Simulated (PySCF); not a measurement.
PySCF input (M06-2X/def2-TZVPD):

```python
from pyscf import gto, scf, dft

mol = gto.M(
    atom='''
    Na   -0.00000000   -0.00000000   -0.91722285
    O     0.00000000    0.00000000    1.01503037
    H     0.00000000    0.00000000    1.96920848
    ''',
    basis='def2-tzvpd',
    charge=1,
    spin=1,
    symmetry='C2v',
    verbose=4,
)

mf = dft.UKS(mol, xc='m062x').density_fit(auxbasis='def2-universal-jkfit')
mf.grids.level = 4
mf.conv_tol = 1e-9
mf.max_cycle = 100
mf.max_memory = 1500
mf.kernel()
if not mf.converged:
    mf = mf.newton()
    mf.kernel(mf.make_rdm1())
mf.analyze()
```

Part of the output, from the last SCF cycle to the 18th beta orbital:

```
Extra cycle  E= -237.808022493986  delta_E= -8.7e-12  |g|= 1.12e-06  |ddm|= 3.11e-06
converged SCF energy = -237.808022493986  <S^2> = 0.75263916  2S+1 = 2.0026374
**** SCF Summaries ****
Total Energy =                        -237.808022493985504
Nuclear Repulsion Energy =              30.553527071269748
One-electron Energy =                 -388.046905483612704
Two-electron Energy =                  119.685355918357487
Two-electron Coulomb Energy =          142.848979433092921
DFT Exchange-Correlation Energy =      -23.163623514735441
HOMO-LUMO gap [eV] =                     8.318073260018952
Wave-function symmetry = B2
alpha occupancy for each irrep:     A1   A2   B1   B2
                                     6    0    2    2
beta  occupancy for each irrep:     A1   A2   B1   B2
                                     6    0    2    1
**** MO energy ****
alpha MO #1 (A1 #1), energy= -39.3988281685329 occ= 1
alpha MO #2 (A1 #2), energy= -19.9334193600989 occ= 1
alpha MO #3 (A1 #3), energy= -2.65391031055174 occ= 1
alpha MO #4 (A1 #4), energy= -1.53850692101938 occ= 1
alpha MO #5 (B2 #1), energy= -1.53271268082232 occ= 1
alpha MO #6 (B1 #1), energy= -1.53209518742244 occ= 1
alpha MO #7 (A1 #5), energy= -1.38903184689906 occ= 1
alpha MO #8 (A1 #6), energy= -0.829796408229768 occ= 1
alpha MO #9 (B2 #2), energy= -0.751858289957434 occ= 1
alpha MO #10 (B1 #2), energy= -0.688263925873925 occ= 1
alpha MO #11 (A1 #7), energy= -0.20538158077882 occ= 0
alpha MO #12 (A1 #8), energy= -0.136574596792393 occ= 0
alpha MO #13 (B2 #3), energy= -0.131523144617442 occ= 0
alpha MO #14 (B1 #3), energy= -0.128826016073248 occ= 0
alpha MO #15 (A1 #9), energy= -0.0796784054898038 occ= 0
alpha MO #16 (A1 #10), energy= -0.0643670881128101 occ= 0
alpha MO #17 (B2 #4), energy= -0.0600847325500955 occ= 0
alpha MO #18 (B1 #4), energy= -0.0584547999588909 occ= 0
alpha MO #19 (A1 #11), energy= -0.0451269992707914 occ= 0
alpha MO #20 (B2 #5), energy= -0.0399348547237504 occ= 0
alpha MO #21 (B1 #5), energy= -0.0366328830237503 occ= 0
alpha MO #22 (A1 #12), energy= 0.0291993935657976 occ= 0
alpha MO #23 (A2 #1), energy= 0.0293614437687509 occ= 0
alpha MO #24 (A1 #13), energy= 0.0438761115185119 occ= 0
alpha MO #25 (B2 #6), energy= 0.0462254157898399 occ= 0
alpha MO #26 (B1 #6), energy= 0.046359756489972 occ= 0
alpha MO #27 (A1 #14), energy= 0.0630177091853063 occ= 0
alpha MO #28 (B2 #7), energy= 0.0661412903491001 occ= 0
alpha MO #29 (B1 #7), energy= 0.0677758313500085 occ= 0
alpha MO #30 (A1 #15), energy= 0.0939160209801181 occ= 0
alpha MO #31 (B2 #8), energy= 0.173604434948718 occ= 0
alpha MO #32 (B1 #8), energy= 0.176115310249702 occ= 0
alpha MO #33 (A1 #16), energy= 0.198273493255407 occ= 0
alpha MO #34 (A1 #17), energy= 0.205082297014926 occ= 0
alpha MO #35 (A2 #2), energy= 0.238738911858581 occ= 0
alpha MO #36 (A1 #18), energy= 0.239643345120384 occ= 0
alpha MO #37 (A1 #19), energy= 0.304184850338416 occ= 0
alpha MO #38 (B2 #9), energy= 0.371586596665513 occ= 0
alpha MO #39 (B1 #9), energy= 0.377308798228313 occ= 0
alpha MO #40 (B2 #10), energy= 0.494668955346214 occ= 0
alpha MO #41 (B1 #10), energy= 0.511047356007118 occ= 0
alpha MO #42 (A1 #20), energy= 0.513733040943428 occ= 0
alpha MO #43 (A1 #21), energy= 0.660626058466718 occ= 0
alpha MO #44 (A1 #22), energy= 0.798679576693537 occ= 0
alpha MO #45 (A1 #23), energy= 0.861393694195201 occ= 0
alpha MO #46 (A2 #3), energy= 0.86140185888816 occ= 0
alpha MO #47 (B2 #11), energy= 0.940090470995582 occ= 0
alpha MO #48 (B1 #11), energy= 0.940446381647333 occ= 0
alpha MO #49 (A1 #24), energy= 0.963585595510693 occ= 0
alpha MO #50 (B2 #12), energy= 1.08521569032136 occ= 0
alpha MO #51 (B1 #12), energy= 1.08601273855581 occ= 0
alpha MO #52 (A1 #25), energy= 1.17680424354983 occ= 0
alpha MO #53 (B2 #13), energy= 1.46638459734102 occ= 0
alpha MO #54 (B1 #13), energy= 1.47713293092775 occ= 0
alpha MO #55 (A1 #26), energy= 1.48142285796772 occ= 0
alpha MO #56 (A2 #4), energy= 1.48331819685214 occ= 0
alpha MO #57 (A1 #27), energy= 1.70406930464073 occ= 0
alpha MO #58 (B2 #14), energy= 1.92991432181297 occ= 0
alpha MO #59 (B1 #14), energy= 1.94888545384522 occ= 0
alpha MO #60 (A1 #28), energy= 2.44691891649532 occ= 0
alpha MO #61 (B2 #15), energy= 2.5335842431058 occ= 0
alpha MO #62 (B1 #15), energy= 2.58071019496032 occ= 0
alpha MO #63 (A1 #29), energy= 2.67018784206736 occ= 0
alpha MO #64 (A1 #30), energy= 2.81778076858446 occ= 0
alpha MO #65 (A1 #31), energy= 3.64212633028303 occ= 0
alpha MO #66 (A1 #32), energy= 4.26456109926032 occ= 0
alpha MO #67 (A2 #5), energy= 4.83001652641743 occ= 0
alpha MO #68 (A1 #33), energy= 4.83107102448815 occ= 0
alpha MO #69 (B2 #16), energy= 4.85806220394804 occ= 0
alpha MO #70 (B1 #16), energy= 4.85899428568251 occ= 0
alpha MO #71 (B2 #17), energy= 5.13489524248324 occ= 0
alpha MO #72 (B1 #17), energy= 5.17759241993148 occ= 0
alpha MO #73 (A2 #6), energy= 5.56015694617021 occ= 0
alpha MO #74 (A1 #34), energy= 5.56016132167977 occ= 0
alpha MO #75 (B2 #18), energy= 5.62063986110575 occ= 0
alpha MO #76 (B1 #18), energy= 5.62327453239107 occ= 0
alpha MO #77 (A1 #35), energy= 5.63818199275075 occ= 0
alpha MO #78 (A1 #36), energy= 6.02974033307947 occ= 0
alpha MO #79 (A2 #7), energy= 6.03813455405018 occ= 0
alpha MO #80 (A1 #37), energy= 6.11433179001816 occ= 0
alpha MO #81 (B2 #19), energy= 6.17327167541944 occ= 0
alpha MO #82 (B1 #19), energy= 6.2301020645725 occ= 0
alpha MO #83 (A1 #38), energy= 6.79056970814734 occ= 0
alpha MO #84 (A1 #39), energy= 43.4037740956017 occ= 0
beta  MO #1 (A1 #1), energy= -39.3988533020203 occ= 1
beta  MO #2 (A1 #2), energy= -19.9173987721834 occ= 1
beta  MO #3 (A1 #3), energy= -2.65395047888092 occ= 1
beta  MO #4 (A1 #4), energy= -1.53705188157258 occ= 1
beta  MO #5 (B2 #1), energy= -1.53240061772092 occ= 1
beta  MO #6 (B1 #1), energy= -1.53215425004081 occ= 1
beta  MO #7 (A1 #5), energy= -1.30614048303969 occ= 1
beta  MO #8 (A1 #6), energy= -0.798333351869097 occ= 1
beta  MO #9 (B1 #2), energy= -0.652764736128679 occ= 1
beta  MO #10 (B2 #2), energy= -0.347081179476869 occ= 0
beta  MO #11 (A1 #7), energy= -0.206978231724804 occ= 0
beta  MO #12 (A1 #8), energy= -0.138205185717631 occ= 0
beta  MO #13 (B1 #3), energy= -0.130169458795616 occ= 0
beta  MO #14 (B2 #3), energy= -0.126569471803295 occ= 0
beta  MO #15 (A1 #9), energy= -0.0796361890372035 occ= 0
beta  MO #16 (A1 #10), energy= -0.0631042176359813 occ= 0
beta  MO #17 (B1 #4), energy= -0.0594272737847659 occ= 0
beta  MO #18 (B2 #4), energy= -0.0584078172669218 occ= 0
```
